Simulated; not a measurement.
Kr, 36 electrons, occupied as [Ar] 3d9.5 4s2 4p6 5s0.5 (fractional occupations, a model configuration).

Method: scalar-relativistic Kohn-Sham, PBE, spin-polarised, spherical densities, finite nucleus; open shells are filled with parallel spins first; Fermi nuclear charge, rms radius 4.1884 fm; computed with a radial shooting solver on a logarithmic mesh with Libxc functionals.

Energy parts (hartree):
total: -2788.68149
kinetic: 2852.51657
electron-nucleus: -6715.28585
Hartree: 1170.07879
exchange-correlation: -95.99100

Orbitals (lengths in bohr, moments of r in powers of bohr; r(90%) holds 90 % of the orbital's charge):
orbital  occ.  eigenvalue (hartree)  r(90%)   <1/r>      <r>
1s up       1             -520.7308  0.0742   36.76  0.04149
1s down     1             -520.7306  0.0742   36.76  0.04149
2s up       1             -68.97915   0.284   8.163   0.1835
2s down     1             -68.95859   0.284   8.165   0.1835
2p up       3             -61.03760   0.261   7.983   0.1601
2p down     3             -61.02222   0.261   7.984   0.1601
3s up       1             -10.08207   0.784   2.713   0.5280
3s down     1             -10.05182   0.785   2.711   0.5283
3p up       3              -7.55059   0.818   2.562   0.5373
3p down     3              -7.52050   0.818   2.560   0.5376
3d up       5              -3.36851   0.892   2.297   0.5472
3d down   4.5              -3.33698   0.895   2.294   0.5482
4s up       1              -0.99749    2.26  0.8757    1.527
4s down     1              -0.99287    2.26  0.8742    1.528
4p up       3              -0.46274    2.82  0.7208    1.841
4p down     3              -0.45881    2.81  0.7207    1.839
5s up     0.5              -0.05935    9.24  0.2105    6.010
5p up       0              -0.01939    14.2  0.1327    9.321

The highest occupied level is 5s up at -1.615 eV. Spin moment in Bohr magnetons: 1. The electron density at the nucleus is 5.015e+04 e/bohr^3 (large components only). Summed over all electrons, <r^2> = 56.54 bohr^2, which gives a Langevin (diamagnetic) susceptibility term of -44.8 x 10^-6 cm^3/mol. The spin density at the nucleus is 1.039 e/bohr^3 (1s -0.018, 2s -0.866, 3s 0.559, 4s 0.236, 5s 1.127).

Timing: the run behind this took 0.29 s of wall time on one thread (processor not recorded).
